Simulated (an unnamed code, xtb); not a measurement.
## C2H3Al2F: which of two structures lies lower

Structure I: a singlet given by its coordinates. Structure II: `[F][AlH][C]#[C][AlH2]`, a singlet. Both are isolated molecules in the gas phase, relaxed with B3LYP-D3(BJ)/6-311G**.

I (Å):

| atom | x (Å) | y (Å) | z (Å) |
| --- | --- | --- | --- |
| C | 0.5434 | -0.4522 | 0.2606 |
| C | 1.6907 | -0.6336 | 0.6274 |
| Al | -1.3008 | -0.0538 | -0.3739 |
| Al | 1.0960 | 2.1044 | -0.6615 |
| F | -0.6761 | 1.6666 | -0.9310 |
| H | -2.3289 | 0.2331 | 0.7912 |
| H | 2.6878 | -0.8144 | 0.9558 |
| H | -1.6942 | -0.8065 | -1.7065 |

Close contacts (Å): C1–C2 1.22, C1–Al3 1.99, Al3–F5 1.91, Al4–F5 1.85, C2–H7 1.07, Al3–H6 1.58, Al3–H8 1.58.

II (Å):

```xyz
8

C     1.0847    0.5239   -0.2586
C     0.4742   -0.4373   -0.7122
Al    1.9976    2.0131    0.4819
Al   -0.4623   -1.9399   -1.4435
F     3.3148    2.6084   -0.3578
H    -1.6636   -1.6701   -2.4269
H     1.5982    2.7150    1.8195
H     0.0009   -3.3883   -1.0306
```

**Question.** Estimate which is lower in electronic energy at CCSD(T)/def2-SVP + ΔMP2/def2-TZVPP, and by roughly how much.

**Answer.** Not settled: CCSD(T)/def2-SVP + ΔMP2/def2-TZVPP gives E(II) − E(I) = −1.13 kcal/mol, but this leans on the basis-set step: CCSD(T) alone gives +2.36 kcal/mol.

Level by level:

| level | geometry | E(II) − E(I) (kcal/mol) | departure from the last row (kcal/mol) | job, with rough time for the two |
| --- | --- | --- | --- | --- |
| B3LYP-D3(BJ)/6-311G** | B3LYP-D3(BJ)/6-311G** | +4.17 | +5.30 | optimisation, 4.3 min |
| HF/def2-SVP | B3LYP-D3(BJ)/6-311G** | −3.60 | −2.47 | part of the CCSD(T) run |
| MP2/def2-SVP | B3LYP-D3(BJ)/6-311G** | −1.74 | −0.61 | part of the CCSD(T) run |
| CCSD(T)/def2-SVP | B3LYP-D3(BJ)/6-311G** | +2.36 | +3.50 | single point |
| CCSD(T)/def2-SVP + ΔMP2/def2-TZVPP | B3LYP-D3(BJ)/6-311G** | −1.13 |  | single point, 38 s |

B3LYP-D3(BJ)/6-311G**, CCSD(T)/def2-SVP put the two in the other order. The largest departure from CCSD(T)/def2-SVP + ΔMP2/def2-TZVPP is that of B3LYP-D3(BJ)/6-311G**, 5.30 kcal/mol. Levels run at GFN2-xTB geometries aren't shown. The last row adds to CCSD(T) the change of the MP2 difference between the two basis sets, here −3.50 kcal/mol, a large step that makes the value less sure.

With harmonic frequencies from B3LYP-D3(BJ)/6-311G** (ideal gas, rigid rotor, one conformer each, 1000 K, 1 atm): the zero-point term adds −2.01 kcal/mol; ΔH is −2.72 and ΔG −6.62 kcal/mol.

The correlated steps freeze 13 core orbitals. Codes used: unnamed code; the last row on 2 threads of AMD EPYC (Zen 3) on a shared host.

Run times: on 2 threads of AMD EPYC (Zen 3). The machines were shared with other jobs. The unnamed code was a development build.
